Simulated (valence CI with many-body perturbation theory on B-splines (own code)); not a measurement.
## E1 transitions of Es86+

Computed by valence CI with perturbative core correlation (CI+MBPT): three valence electrons over a frozen Dirac-Fock core [Ne], a basis of 11 s, 11 p, 9 d, 7 f, 5 g, 2 h, 1 i functions for each j, with the one-electron correlation potential Σ1, the two-electron term Σ2, the three-electron term Σ3, Breit, model QED; selected CI, second order for the rest (own B-spline code, finite nucleus).

The last digits are not significant, and no measured levels were compared; by estimate large intervals hold to a few tenths of a per cent, small ones and those within an open d or f shell to about a per cent.

Lines 201 to 250 of 274 in falling wavelength, among levels below 4450.2 eV, chosen from the strongest by gf and those to the six lowest levels. Wavelengths and rates use the calculated energies. Electric multipoles are in the length gauge, E1 and E2 with the static RPA response of the core. Weak lines are less certain than strong ones. Lines between different terms over intervals too small for the method are left out, as are lines whose strength nearly cancels. The highest levels of a list are the least certain.

Levels are named by their leading jj configuration (3d3/2^4 stands for four electrons in 3d with j = 3/2), which in mixed levels can hold well under half, so a name can repeat and another be missing. Letters in brackets count levels of one name in rising energy.

```csv
λ vac (Å),Upper,Lower,A (s⁻¹),S (a.u.) with core polarisation,S without
6.560,(3s 3d3/2^2) J=1/2,(3s 3p1/2 3d3/2) J=1/2,4.15e+13,1.16e-02,1.17e-02
6.541,(3s 3p3/2 3d3/2) J=5/2 [c],(3s 3p1/2 3p3/2) J=3/2 [b],6.28e+12,5.20e-03,5.27e-03
6.519,(3s 3p3/2 3d3/2) J=3/2 [b],(3s 3p1/2 3p3/2) J=5/2,1.27e+09,6.93e-07,6.93e-07
6.503,(3s 3d3/2^2) J=5/2,(3p1/2^2 3p3/2) J=3/2,1.93e+12,1.57e-03,1.58e-03
6.503,(3s 3d3/2^2) J=5/2,(3s 3p1/2 3d3/2) J=5/2,2.44e+13,1.99e-02,2.01e-02
6.497,(3s 3d3/2 3d5/2) J=5/2 [b],(3s 3p1/2 3d5/2) J=5/2 [a],4.52e+12,3.67e-03,3.71e-03
6.497,(3s 3p3/2 3d3/2) J=1/2 [b],(3s 3p1/2 3p3/2) J=3/2 [b],2.97e+11,8.05e-05,8.16e-05
6.471,(3p1/2 3p3/2 3d3/2) J=3/2 [b],(3s 3p1/2 3d3/2) J=3/2 [a],6.29e+12,3.37e-03,3.41e-03
6.466,(3s 3p3/2 3d3/2) J=5/2 [c],(3s 3p1/2 3p3/2) J=5/2,9.83e+12,7.87e-03,7.96e-03
6.425,(3s 3p3/2 3d3/2) J=3/2 [b],(3s 3p1/2 3p3/2) J=3/2 [a],1.57e+12,8.24e-04,8.34e-04
6.402,(3s 3d3/2^2) J=5/2,(3s 3p1/2 3d3/2) J=3/2 [a],1.25e+12,9.70e-04,9.82e-04
6.374,(3s 3p3/2 3d3/2) J=5/2 [c],(3s 3p1/2 3p3/2) J=3/2 [a],5.38e+11,4.13e-04,4.17e-04
6.333,(3s 3p3/2 3d3/2) J=1/2 [b],(3s 3p1/2 3p3/2) J=3/2 [a],4.39e+10,1.10e-05,1.11e-05
5.801,(3s 3p3/2 3d5/2) J=5/2 [a],(3s 3p1/2 3p3/2) J=3/2 [b],1.64e+11,9.48e-05,9.59e-05
5.752,(3s 3p3/2 3d5/2) J=3/2 [a],(3s 3p1/2 3p3/2) J=3/2 [b],3.22e+11,1.21e-04,1.22e-04
5.743,(3s 3p3/2 3d5/2) J=5/2 [a],(3s 3p1/2 3p3/2) J=5/2,4.36e+11,2.44e-04,2.47e-04
5.715,(3s 3p3/2 3d5/2) J=7/2 [a],(3s 3p1/2 3p3/2) J=5/2,2.71e+11,2.00e-04,2.02e-04
5.695,(3s 3p3/2 3d5/2) J=3/2 [a],(3s 3p1/2 3p3/2) J=5/2,4.58e+09,1.67e-06,1.69e-06
5.690,(3s 3p1/2 3d5/2) J=3/2,(3s 3p1/2^2) J=1/2,1.12e+12,4.08e-04,4.13e-04
5.670,(3s 3p3/2 3d5/2) J=5/2 [a],(3s 3p1/2 3p3/2) J=3/2 [a],4.32e+09,2.33e-06,2.36e-06
5.665,(3s 3p3/2 3d5/2) J=1/2,(3s 3p1/2 3p3/2) J=3/2 [b],2.92e+11,5.24e-05,5.30e-05
5.635,(3s 3p3/2 3d5/2) J=7/2 [b],(3s 3p1/2 3p3/2) J=5/2,2.96e+11,2.09e-04,2.11e-04
5.623,(3s 3p3/2 3d5/2) J=3/2 [a],(3s 3p1/2 3p3/2) J=3/2 [a],1.66e+11,5.84e-05,5.91e-05
5.621,(3s 3p3/2 3d5/2) J=3/2 [b],(3s 3p1/2 3p3/2) J=3/2 [b],2.27e+08,7.97e-08,8.05e-08
5.615,(3s 3p3/2 3d5/2) J=5/2 [b],(3s 3p1/2 3p3/2) J=3/2 [b],2.43e+11,1.28e-04,1.29e-04
5.566,(3s 3p3/2 3d5/2) J=3/2 [b],(3s 3p1/2 3p3/2) J=5/2,2.19e+11,7.47e-05,7.55e-05
5.560,(3s 3p3/2 3d5/2) J=5/2 [b],(3s 3p1/2 3p3/2) J=5/2,8.64e+10,4.40e-05,4.45e-05
5.540,(3s 3p3/2 3d5/2) J=1/2,(3s 3p1/2 3p3/2) J=3/2 [a],4.35e+08,7.30e-08,7.44e-08
5.498,(3s 3p3/2 3d5/2) J=3/2 [b],(3s 3p1/2 3p3/2) J=3/2 [a],5.85e+09,1.92e-06,1.94e-06
5.492,(3s 3p3/2 3d5/2) J=5/2 [b],(3s 3p1/2 3p3/2) J=3/2 [a],5.81e+10,2.85e-05,2.89e-05
5.255,(3p1/2 3p3/2 3d3/2) J=5/2 [a],(3s^2 3p3/2) J=3/2,4.81e+09,2.07e-06,2.10e-06
5.225,(3p1/2 3p3/2 3d3/2) J=3/2 [a],(3s^2 3p3/2) J=3/2,1.58e+08,4.45e-08,4.52e-08
5.192,(3p1/2 3d3/2^2) J=5/2,(3s 3p1/2 3p3/2) J=3/2 [b],1.96e+10,8.13e-06,8.25e-06
5.160,(3p1/2^2 3d3/2) J=3/2,(3s^2 3p1/2) J=1/2,7.71e+09,2.09e-06,2.13e-06
5.145,(3p1/2 3d3/2^2) J=5/2,(3s 3p1/2 3p3/2) J=5/2,4.47e+09,1.80e-06,1.83e-06
5.141,(3s 3d3/2^2) J=3/2,(3s^2 3p3/2) J=3/2,1.09e+09,2.93e-07,3.01e-07
5.131,(3p1/2 3p3/2 3d3/2) J=5/2 [b],(3s^2 3p3/2) J=3/2,1.93e+10,7.70e-06,7.83e-06
5.118,(3p1/2 3p3/2 3d3/2) J=1/2 [b],(3s^2 3p3/2) J=3/2,2.25e+09,2.98e-07,3.07e-07
5.087,(3p1/2 3d3/2^2) J=5/2,(3s 3p1/2 3p3/2) J=3/2 [a],2.51e+09,9.76e-07,9.90e-07
5.068,(3p1/2 3p3/2 3d3/2) J=3/2 [b],(3s^2 3p3/2) J=3/2,3.39e+09,8.70e-07,8.84e-07
5.052,(3p1/2 3d3/2^2) J=1/2,(3s 3p1/2 3p3/2) J=3/2 [b],1.30e+09,1.66e-07,1.72e-07
5.049,(3p1/2 3d3/2^2) J=3/2,(3s 3p1/2 3p3/2) J=3/2 [b],1.05e+10,2.67e-06,2.71e-06
5.026,(3s 3d3/2^2) J=5/2,(3s^2 3p3/2) J=3/2,1.24e+10,4.64e-06,4.69e-06
5.004,(3p1/2 3d3/2^2) J=3/2,(3s 3p1/2 3p3/2) J=5/2,4.12e+08,1.02e-07,1.03e-07
4.949,(3p1/2 3d3/2^2) J=3/2,(3s 3p1/2 3p3/2) J=3/2 [a],1.01e+09,2.41e-07,2.43e-07
4.580,(3p1/2 3p3/2 3d5/2) J=5/2 [a],(3s^2 3p3/2) J=3/2,2.06e+08,5.87e-08,5.96e-08
4.546,(3p1/2 3p3/2 3d5/2) J=5/2 [b],(3s^2 3p3/2) J=3/2,8.97e+07,2.50e-08,2.52e-08
4.526,(3p1/2 3p3/2 3d5/2) J=1/2,(3s^2 3p3/2) J=3/2,1.41e+09,1.29e-07,1.31e-07
4.522,(3s 3d3/2 3d5/2) J=5/2 [a],(3s^2 3p3/2) J=3/2,6.29e+08,1.72e-07,1.75e-07
4.512,(3p1/2 3p3/2 3d5/2) J=3/2 [b],(3s^2 3p3/2) J=3/2,1.38e+08,2.50e-08,2.54e-08
```

Timing: the run behind this took 95 s of wall time on one thread of AMD EPYC 7B13 (Zen 3). The host was shared with other jobs, which can slow a run.
